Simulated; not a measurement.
Species: C2H2Cl3 (charge 0, doublet). It need not be the lowest isomer of its formula. 
Coordinates optimised at B3LYP-D3(BJ)/def2-TZVP:
SMILES: ClC[C](Cl)Cl
```xyz
7

C     -1.1429    -0.4337    -0.3840
C      0.3169    -0.3841    -0.4301
Cl     1.2271    -1.2300     0.7428
Cl     1.0918     0.8958    -1.2554
Cl    -1.8466     0.7134     0.8840
H     -1.5772    -0.1179    -1.3272
H     -1.4943    -1.4211    -0.1023
```
Charge 0, spin multiplicity 2.

Total electronic energies in hartree. Correlated levels leave the core frozen unless marked. Open shells are spin-unrestricted. Spin-orbit coupling is left out. Non-relativistic. CBS(X,Y): correlation extrapolated as X^-3; Hartree-Fock from the larger set. The bracket is a focal-point correction in the basis named.

```tsv
level	program	energy (Eh)
HF/STO-3G	unnamed code	-1439.65497
HF/6-31G	unnamed code	-1455.18747
SVWN5/def2-TZVPD	unnamed code	?
PBE-D3(BJ)/def2-TZVPD	unnamed code + dftd3	-1457.38580
PBE-D4/def2-TZVPD	unnamed code + dftd4	-1457.38591
B3LYP-D4/def2-TZVPD	unnamed code + dftd4	-1458.09167
r2SCANh/def2-TZVPD	unnamed code	?
HSE06/def2-TZVPD	unnamed code	?
wB97X-V/def2-TZVPD	unnamed code	-1457.80733
PBE-QIDH/def2-TZVPD	unnamed code	-1457.22072
MP2/6-31G	unnamed code	-1455.47621
RI-MP2/CBS(cc-pV(T+d)Z,cc-pV(Q+d)Z)	unnamed code	-1456.4651
SCS-MP2/cc-pVTZ	unnamed code	-1456.29144
CCSD/cc-pVTZ	unnamed code	-1456.36674
RI-MP2/CBS(cc-pV(T+d)Z,cc-pV(Q+d)Z)+[CCSD(T)-MP2]/cc-pV(T+d)Z	unnamed code	-1456.5680
```

Q: Fill in the missing entries.

A: 
- SVWN5/def2-TZVPD, energy (Eh): -1452.88837
- r2SCANh/def2-TZVPD, energy (Eh): -1457.89407
- HSE06/def2-TZVPD, energy (Eh): -1457.46391
